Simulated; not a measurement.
Bk XXX, 68 electrons, occupied as [Xe] 4f14. Method: Dirac Kohn-Sham, BLYP, spin-unpolarised, spherical densities, finite nucleus; Fermi nuclear charge, rms radius 5.82 fm (estimated from 0.836 A^(1/3) + 0.57 fm); computed with a radial shooting solver on a logarithmic mesh with Libxc functionals.

Normalised radial functions P(r) = r R(r) (large component), r in bohr:

r,4d3/2,4d5/2,4f7/2
0.0006734,0.0001,0.0000,0.0000
0.0009966,0.0002,0.0000,0.0000
0.001475,0.0005,0.0001,0.0000
0.002183,0.0012,0.0004,0.0000
0.00323,0.0029,0.0012,0.0000
0.004781,0.0070,0.0036,0.0000
0.007075,0.0174,0.0104,0.0001
0.01047,0.0432,0.0294,0.0005
0.0155,0.1046,0.0786,0.0023
0.02312,0.2442,0.1989,0.0093
0.03421,0.5084,0.4411,0.0341
0.05063,0.8998,0.8252,0.1133
0.07494,1.2084,1.1739,0.3262
0.1109,0.9066,0.9727,0.7735
0.1641,-0.3654,-0.2129,1.4175
0.2429,-1.7633,-1.6598,1.8621
0.3595,-1.8069,-1.8377,1.6034
0.532,-0.7839,-0.8502,0.8040
0.7873,-0.1256,-0.1467,0.1895
1.175,-0.0046,-0.0060,0.0135
1.738,0.0000,0.0000,0.0002

4d3/2: eigenvalue -1699.1 eV, 1 radial node at r = 0.150 bohr, <r> = 0.319 bohr, 90 % of the charge inside 0.471 bohr. 4d5/2: eigenvalue -1641.0 eV, 1 radial node at r = 0.155 bohr, <r> = 0.330 bohr, 90 % of the charge inside 0.486 bohr. 4f7/2: eigenvalue -1258.0 eV, 0 radial nodes, <r> = 0.316 bohr, 90 % of the charge inside 0.483 bohr.

The calculation behind this needed 0.17 s on one thread (processor not recorded).
